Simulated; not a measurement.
Ar I, configuration [Ne] 3s2 3p5.75 4p0.25 (fractional occupations, a model configuration). Calculated with a radial shooting solver on a logarithmic mesh with Libxc functionals: scalar-relativistic Kohn-Sham, BLYP, spin-unpolarised, spherical densities, point nucleus.

Normalised radial functions P(r) = r R(r), r in bohr:

r             1s       3s       4p
0.002787  0.4061   0.0385   0.0000
0.003778  0.5393   0.0511   0.0001
0.00512   0.7115   0.0674   0.0001
0.006938  0.9307   0.0881   0.0003
0.009403  1.2034   0.1137   0.0005
0.01274   1.5319   0.1442   0.0008
0.01727   1.9089   0.1786   0.0015
0.02341   2.3116   0.2136   0.0025
0.03172   2.6930   0.2428   0.0043
0.04299   2.9783   0.2555   0.0072
0.05827   3.0712   0.2357   0.0115
0.07897   2.8832   0.1655   0.0176
0.107     2.3868   0.0324   0.0253
0.1451    1.6700  -0.1556   0.0335
0.1966    0.9337  -0.3520   0.0393
0.2664    0.3871  -0.4655   0.0381
0.3611    0.1076  -0.3891   0.0249
0.4894    0.0176  -0.0736  -0.0020
0.6632    0.0014   0.3954  -0.0373
0.8988    0.0000   0.8016  -0.0674
1.218     0.0000   0.9299  -0.0753
1.651     0.0000   0.7427  -0.0502
2.237     0.0000   0.4216   0.0048
3.032     0.0000   0.1662   0.0785
4.11      0.0000   0.0424   0.1569
5.57      0.0000   0.0061   0.2249
7.548     0.0000   0.0004   0.2791
10.23     0.0000   0.0000   0.2974
13.86     0.0000   0.0000   0.2479
18.79     0.0000   0.0000   0.1505
25.47     0.0000   0.0000   0.0607
34.51     0.0000   0.0000   0.0145

1s: eigenvalue -3124.6 eV, 0 radial nodes, <r> = 0.0857 bohr, 90 % of the charge inside 0.153 bohr. 3s: eigenvalue -26.372 eV, 2 radial nodes at r = 0.113, 0.515 bohr, <r> = 1.40 bohr, 90 % of the charge inside 2.12 bohr. 4p: eigenvalue -0.454 eV, 2 radial nodes at r = 0.480, 2.19 bohr, <r> = 11.6 bohr, 90 % of the charge inside 18.1 bohr.

The calculation behind this took 0.09 s (wall time) on one thread (processor not recorded).
